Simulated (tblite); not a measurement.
Species: C5H6N2S2.
Bonds: C1–C2, C2–S3 (double), C2–C4, C4–N5 (aromatic), N5–C6 (aromatic), C6–C7, C6–N8 (aromatic), N8–S9 (aromatic), C4–S9 (aromatic). Hydrogens: H10, H11, H12 on C1; H13, H14, H15 on C7.

Computed with GFN2-xTB (tblite), gas phase: nudged elastic band of 9 images (0 to 8), spring 0.2 eV/Å², climbing image at the end, force threshold 0.05 eV/Å. No saddle search or frequency run followed, so the top image need not be a first-order saddle, and its height can exceed the method's true barrier by a kcal/mol or more.

The band describes a rotation about C4–C2 (substituted aromatic carbon, thiocarbonyl carbon), followed by the dihedral S9–C4–C2–C1, from the optimised start (180°) to a second optimised geometry at 0°.

Task: How does the energy change from image to image?

Result: 
```
image  dihedral (°)  E (kcal/mol)  C4–C2 (Å)  S9···C1 (Å)  largest true force (eV/Å)
    0           180          0.00      1.429         4.15                       0.01
    1          -158          0.75      1.430         4.11                       0.05
    2          -137          2.67      1.439         4.01                       0.07
    3          -113          4.93      1.449         3.85                       0.06
    4           -89          6.00      1.453         3.63                       0.04
    5           -65          5.26      1.447         3.40                       0.05
    6           -42          3.63      1.437         3.22                       0.05
    7           -20          2.30      1.430         3.11                       0.04
    8             0          1.82      1.428         3.08                       0.01
```

Barriers of this band. The top is image 4 at -89°: 6.00 kcal/mol forward and 4.18 kcal/mol back; the end lies 1.82 kcal/mol above the start. The central bond is 0.024 Å longer at the top than at the start.

Task: What rate follows at 250 K for crossing this barrier forward?

Result: Taking the electronic barrier for the free energy of activation (no zero-point or entropy terms, transmission 1), rate = (kT/h)·exp(−ΔE/kT) ≈ 3 × 10^7 s⁻¹, whose inverse is 3 × 10^-8 s. An error of 1 kcal/mol in the barrier changes this by a factor of 7, and the method and the loose band can each miss by that much or more.

Task: How would the two end points share their population at 250 K, from these energies alone?

Result: exp(−ΔE/kT) with ΔE = 0.079 eV gives 0.026 for the higher one (end) against 1 for the lower, without vibrational, rotational or degeneracy terms.

The cost below is that of the whole band run. Hardware: one thread of an Arm Neoverse V2, no GPU (shared host). Cost: 2.7 s, 0.18 GiB resident at most.
